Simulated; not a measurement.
Q: Coulomb parameter of the 3d shell of the vanadium ion V3+ in the model configuration [Ar] 3d0.5 4s1.5, as a second difference U = [E(n + 0.5) + E(n - 0.5) - 2 E(n)] / (0.5)^2 with all orbitals relaxed. "Bare": the charge of the atom changes with n. "Screened": the 4s shell takes up the change at fixed total charge, which measures U(3d,3d) + U(4s,4s) - 2 U(3d,4s). Method: Dirac Kohn-Sham, BLYP, spin-unpolarised, spherical densities, finite nucleus; open shells are shared between the two j in proportion to 2j + 1; Fermi nuclear charge, rms radius 3.6002 fm; computed with a radial shooting solver on a logarithmic mesh with Libxc functionals. Estimate both.

A: U(bare) = 18.679 eV, U(screened by 4s) = 4.895 eV.

Time and hardware: 5 timed runs behind this took 0.11 to 0.13 s of wall time each (median 0.12 s), on one thread (processor not recorded).
